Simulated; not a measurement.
The structure below was handed to an optimiser as a first guess. C3H5Al (intended: SMILES [AlH2][C]1=CC1), torsions set: H5-Al1-C2-C4 = -120 deg.

```xyz
9

Al     1.9419    -0.0055    -0.0547
C     -0.0233     0.0379    -0.0581
C     -1.2777     0.4521    -0.6592
C     -1.2519    -0.3068     0.5162
H      2.7691     1.3586     0.0149
H      2.7085    -1.4047    -0.1216
H     -1.8254     0.9675    -1.4401
H     -1.5033     0.2698     1.4299
H     -1.5377    -1.3690     0.3725
```
Charge 0, spin multiplicity 1.

Task: Where does a relaxation with PBE0/def2-TZVP, restricted take it?

Result: After 27 energy evaluations the energy has fallen by 27.7 kcal/mol and the intended bonds are there. The end point (Cs): minimum. The set torsions now read -180°.

Final geometry:
Bonds (Å): Al1–C2 1.917, Al1–H5 1.585, Al1–H6 1.583, C2–C3 1.304, C2–C4 1.535, C3–C4 1.472, C3–H7 1.079, C4–H8 1.090, C4–H9 1.090; angles (°): C2–Al1–H5 118.7, C2–Al1–H6 119.9, H5–Al1–H6 121.4, Al1–C2–C3 148.6, Al1–C2–C4 149.5, C3–C2–C4 61.8, C2–C3–C4 66.8, C2–C3–H7 147.4, C4–C3–H7 145.8, C2–C4–C3 51.4, C2–C4–H8 119.2, C2–C4–H9 119.2, C3–C4–H8 119.9, C3–C4–H9 119.9, H8–C4–H9 113.7.

The multiplicity was held at 1; other spin states were not compared, and one may lie lower. Bonds are judged by distance (1.2 times the sum of covalent radii, 1.32 for bridging hydrogen, 1.5 where pieces are held stiffly; atoms across a flat four-ring of two O, N, S or halogen bridges, and doubly bridged s-block atoms, are not joined).
